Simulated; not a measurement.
An input meant for Cu(py)(OtBu) (C₉H₁₄CuNO) (charge 0, singlet; atoms displaced at random, 0.03 Å in each coordinate).

```yaml
crystal:
  periodic: [false, false, false]
  atoms:
    - {symbol: Cu, position_ang: [0.268668, 0.662916, 0.061595]}
    - {symbol: N, position_ang: [0.437504, 0.619123, 1.923529]}
    - {symbol: C, position_ang: [0.079314, -0.479335, 2.633482]}
    - {symbol: C, position_ang: [0.172454, -0.521969, 4.004643]}
    - {symbol: C, position_ang: [0.652597, 0.626090, 4.714784]}
    - {symbol: C, position_ang: [1.047962, 1.711926, 3.980149]}
    - {symbol: C, position_ang: [0.974086, 1.684596, 2.643571]}
    - {symbol: H, position_ang: [-0.375559, -1.324729, 2.094957]}
    - {symbol: H, position_ang: [-0.210224, -1.451685, 4.525997]}
    - {symbol: H, position_ang: [0.793047, 0.546803, 5.856475]}
    - {symbol: H, position_ang: [1.501213, 2.585170, 4.537568]}
    - {symbol: H, position_ang: [1.270954, 2.546502, 1.990096]}
    - {symbol: O, position_ang: [0.208527, 0.751892, -1.683695]}
    - {symbol: C, position_ang: [-0.303254, -0.263749, -2.542018]}
    - {symbol: C, position_ang: [-1.794271, -0.481481, -2.157980]}
    - {symbol: C, position_ang: [-0.156706, 0.236831, -4.019337]}
    - {symbol: C, position_ang: [0.466770, -1.532060, -2.298664]}
    - {symbol: H, position_ang: [-2.259805, -1.215934, -2.914877]}
    - {symbol: H, position_ang: [-2.347555, 0.520297, -2.251823]}
    - {symbol: H, position_ang: [-2.397555, 0.470297, -2.301823]}
    - {symbol: H, position_ang: [-0.628578, 1.186108, -4.102656]}
    - {symbol: H, position_ang: [-0.555446, -0.513801, -4.719305]}
    - {symbol: H, position_ang: [0.918759, 0.441100, -4.182624]}
    - {symbol: H, position_ang: [0.359139, -1.883906, -1.234583]}
    - {symbol: H, position_ang: [1.550225, -1.304263, -2.469078]}
    - {symbol: H, position_ang: [0.125901, -2.424620, -3.024518]}
basis:
  gaussian: {orbitals: 6-31G}
hamiltonian: {xc: {name: B2GP-PLYP}}
scf: {omitted_lower_state_checks: [starts]}
```

```sh
$ dft run in.yaml --threads 2 --pin off --events-out ev --progress --plain --max-ram 32768MiB --backend cuda --devices 0, --max-vram 18GiB
```

Output, abridged:

```
Functional definition: B2GP-PLYP
2082 factors; integrals over basis functions are off by at most 2.3e-4 eV
mean field evaluation 1: about -57534.0274 eV, gradient 7.3e1 eV
mean field evaluation 2: about -57534.2871 eV, gradient 7.3e1 eV
mean field evaluation 4: about -57542.3758 eV, gradient 3.5e1 eV
mean field evaluation 8: about -57545.0796 eV, gradient 5.2e-1 eV
mean field evaluation 16: about -57545.0860 eV, gradient 7.4e-3 eV
mean field -57545.08595594 eV, -2114.7429034206 hartree, gradient 7.1e-6 eV, S^2 0.000000; 0 other end points of the search recorded, 0 dependent functions left out
16 core orbitals not correlated: weight in the atoms' cores, before any rotation towards them, 1.000 or more for the frozen orbitals, at most 0.000 for the correlated occupied ones
reference -57545.08612273 eV, -2114.7429095500 hartree; 40, 40 occupied and 100, 100 virtual orbitals, 2082 factors
second order -44.97814133 eV of doubles, -0.00000000 eV of singles
Total energy: -57561.27825361 eV, -2115.3379593844 hartree
Checks for a lower state left out: starts
```

In this input one atom was put on top of another. Self-consistency was reached. The result belongs to that input, not to the species as meant.

The 6-31G sets use Cartesian d functions. Correlated methods freeze 16 core orbitals.

The run behind this (26 atoms in its input) took 16 s (wall time) on one NVIDIA H100 GPU, with 2 threads of AMD EPYC 7R13. The host and GPU were shared, so the time is rough. The program was a development build.
